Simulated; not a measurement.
Results of a calculation; reference values are marked as such.
Species: Pa4+. Configuration: [Rn] 5f1.

Code: a radial shooting solver on a logarithmic mesh with Libxc functionals. Model: Dirac Kohn-Sham, XLYP, spin-unpolarised, spherical densities, finite nucleus; open shells fill j = l - 1/2 first; Fermi nuclear charge, rms radius 5.6995 fm.

Energy parts (hartree):
part                       energy
total                 -27286.5452
kinetic                33183.0876
electron-nucleus      -70079.8247
Hartree                10080.4943
exchange-correlation    -470.3025

Orbitals (lengths in bohr, moments of r in powers of bohr):
| orbital | occ. | eigenvalue (hartree) | <r^2> |
|---|---|---|---|
| 1s1/2 | 2 | -4140.991 | 0.0002703 |
| 2s1/2 | 2 | -771.3626 | 0.003988 |
| 2p1/2 | 2 | -744.3216 | 0.002751 |
| 2p3/2 | 4 | -611.0633 | 0.003917 |
| 3s1/2 | 2 | -194.9986 | 0.02578 |
| 3p1/2 | 2 | -182.5437 | 0.02317 |
| 3p3/2 | 4 | -151.9332 | 0.02931 |
| 3d3/2 | 4 | -131.8514 | 0.02203 |
| 3d5/2 | 6 | -125.6030 | 0.02366 |
| 4s1/2 | 2 | -50.32754 | 0.1200 |
| 4p1/2 | 2 | -44.70451 | 0.1198 |
| 4p3/2 | 4 | -36.76867 | 0.1476 |
| 4d3/2 | 4 | -27.71466 | 0.1476 |
| 4d5/2 | 6 | -26.25041 | 0.1566 |
| 4f5/2 | 6 | -14.36359 | 0.1518 |
| 4f7/2 | 8 | -13.98610 | 0.1563 |
| 5s1/2 | 2 | -12.14749 | 0.5207 |
| 5p1/2 | 2 | -9.97921 | 0.5675 |
| 5p3/2 | 4 | -8.12628 | 0.6997 |
| 5d3/2 | 4 | -4.93552 | 0.8949 |
| 5d5/2 | 6 | -4.66058 | 0.9518 |
| 5f5/2 | 1 | -1.39485 | 2.276 |
| 5f7/2 | 0 | -1.36368 | 2.367 |
| 6s1/2 | 2 | -2.96578 | 2.444 |
| 6p1/2 | 2 | -2.31975 | 2.987 |
| 6p3/2 | 4 | -1.98407 | 3.734 |

The highest occupied level is 5f5/2 at -37.956 eV. The electron density at the nucleus is 5.726e+06 e/bohr^3. Summed over all electrons, <r^2> = 47.58 bohr^2, which gives a Langevin (diamagnetic) susceptibility term of -37.7 x 10^-6 cm^3/mol. For comparison, the ionisation energy in NIST's Atomic Spectra Database is 44.3 eV (theoretical). In exact Kohn-Sham theory the highest level is minus the ionisation energy, but local and semilocal functionals leave it too shallow, through self-interaction and a potential that decays too fast; potentials with the right tail come closer. The density falls to 0.001 e/bohr^3 at r = 3.49 bohr.

Beside tabulated values, note that spin-unpolarised runs miss the spin-polarisation part of the exchange energy of open shells.

The calculation behind this took 0.18 s of wall time on one thread (processor not recorded).
